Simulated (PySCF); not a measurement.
Here is a job for PySCF.
```python
from pyscf import gto, scf, dft

mol = gto.M(
    atom='''
Cl   -1.72231116   -1.20807352    0.89204460
B    -0.84531679   -0.07852237   -0.06467927
Cl   -1.75980786    0.88461581   -1.15847834
B     0.84531679    0.07852237    0.06467927
Cl    1.91510219   -0.85476349   -0.90736095
Cl    1.56701683    1.17822120    1.17379469
''',
    basis='sto-3g',
    verbose=4,
)

mf = dft.RKS(mol)
mf.xc = 'r2scan'
mf.kernel()
```

Give the Mulliken (on the basis functions themselves) charges in atom order at the level R2SCAN/STO-3G in PySCF.

Cl1 -0.12, B2 0.24, Cl3 -0.12, B4 0.24, Cl5 -0.12, Cl6 -0.12

What is the computed nuclear repulsion energy (R2SCAN/STO-3G)?

427.0992 Eh

What HOMO-LUMO gap does R2SCAN/STO-3G give?

5.28 eV

Estimate the number of basis functions that R2SCAN/STO-3G returns for this input.

46

Estimate the HOMO energy that R2SCAN/STO-3G returns for this input.

-6.08 eV
